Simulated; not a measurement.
Reactions of CH₆BClOSi (`CB[SiH](O)Cl`).

Computed with an electronic-structure code on PBE0-D4/def2-TZVP structures; ΔE is electronic, products minus reactants. CCSD(T)/CBS is the MP2 limit (def2-TZVPP, def2-QZVPP) plus CCSD(T) − MP2 in def2-TZVPP, frozen cores. This one scheme is used for every species, atoms too. Functionals use def2-TZVPP. B3LYP here is the variant with VWN-RPA as its local correlation; programs differ in this. No spin–orbit coupling; open shells (•) take unrestricted orbitals. Spin–orbit coupling would lower the free atoms: a little for B, C, Cl, O, Si. For Br outer-core shells are correlated without core-valence functions, so the limit isn't a true one: a few kJ/mol of doubt a bond, and 10 to 20 or more in all where bonds break to atoms. Scalar relativity is left out up to krypton. One conformer a species, not always the lowest.

```json
{"reaction": "`CB[SiH](O)Cl` + H₂ → `CB[SiH2]O` + HCl", "CCSD(T)/CBS(def2) (kJ/mol)": "96"}
{"reaction": "`CB[SiH](O)Cl` → B• + C• + Cl• + 6 H• + O• + Si•", "CCSD(T)/CBS(def2) (kJ/mol)": "?"}
{"reaction": "`CB[SiH](O)Cl` → `C[SiH2]B(O)Cl`", "CCSD(T)/CBS(def2) (kJ/mol)": "-33"}
{"reaction": "`CB[SiH](O)Cl` + H₂S → `O[SiH](S)Cl` + `BC`", "CCSD(T)/CBS(def2) (kJ/mol)": "-84"}
{"reaction": "`CB[SiH](O)Cl` + `O[SiH](O)S` → `O[SiH](O)S[SiH](O)Cl` + `BC`", "CCSD(T)/CBS(def2) (kJ/mol)": "-97"}
{"reaction": "`CB[SiH](O)Cl` → `CBCl` + `O[SiH]`", "CCSD(T)/CBS(def2) (kJ/mol)": "?"}
{"reaction": "`CB[SiH](O)Cl` + `N[SiH](F)OCF` → `CBO[SiH](N)F` + `O[SiH](Cl)CF`", "CCSD(T)/CBS(def2) (kJ/mol)": "-199"}
{"reaction": "`CB[SiH](O)Cl` + SiH₄ → `CB[SiH]([SiH3])Cl` + H₂O", "CCSD(T)/CBS(def2) (kJ/mol)": "?"}
{"reaction": "`CB[SiH](O)Cl` + HBr → `O[SiH](Cl)Br` + `BC`", "CCSD(T)/CBS(def2) (kJ/mol)": "-120"}
{"reaction": "`CB[SiH](O)Cl` + SiH₄ → `O[SiH]([SiH3])Cl` + `BC`", "CCSD(T)/CBS(def2) (kJ/mol)": "-13"}
```

(1) Fill in the missing values. (Best estimate.)

Largest T1 diagnostic: 0.016, for `O[SiH]`.

Results:

(1) The calculation gave: `CB[SiH](O)Cl` → B• + C• + Cl• + 6 H• + O• + Si•: +3985.2 kJ/mol; `CB[SiH](O)Cl` → `CBCl` + `O[SiH]`: +169.9 kJ/mol; `CB[SiH](O)Cl` + SiH₄ → `CB[SiH]([SiH3])Cl` + H₂O: +88.4 kJ/mol.

Wall-clock times of runs on species here (2 to 13 atoms): PBE0-D4/def2-TZVPP single point (21 runs), 0.05 to 13 s each on 2 to 4 threads, plus one NVIDIA H100 GPU for 2 of the runs; MP2/def2-QZVPP single point (13 runs), 3.9 to 33 s each on 2 to 4 threads, plus one NVIDIA H100 GPU for 2 of the runs; PBE0-D4/def2-TZVP vibrational analysis (14 runs), 0.15 s to 3.2 min each on 2 to 4 threads; PBE0-D4/def2-TZVP relaxation (21 runs), 0.15 to 90 s each on 2 to 4 threads, plus one NVIDIA H100 GPU for 2 of the runs. They ran on various AMD EPYC and Arm Neoverse processors (where recorded). Some hosts and some GPUs were shared with other jobs. The program was a development build.
